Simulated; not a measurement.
Q: Species: Md87+. Configuration: [He] 2s2 2p5 3s2 3p2 4s1 (not the ground configuration). Method: scalar-relativistic Kohn-Sham, PBE, spin-unpolarised, spherical densities, point nucleus; computed with a radial shooting solver on a logarithmic mesh with Libxc functionals. Some entries of the table are withheld. Estimate them.

orbital,occ.,eigenvalue (eV),<r^2> (bohr^2),r(max) (bohr)
1s,2,-156159.6,0.0001972,0.006738
2s,2,(1),0.002841,0.04114
2p,5,-31641.01,0.002669,0.03620
3s,2,-14997.34,0.01637,(2)
3p,2,-13351.50,(3),0.1164
4s,1,-7919.641,0.05728,0.2271

A: 
(1) 2s eigenvalue (eV): -37380.90
(2) 3s r(max) (bohr): 0.1131
(3) 3p <r^2> (bohr^2): 0.01756

The run behind this took 0.08 s on one thread (processor not recorded).
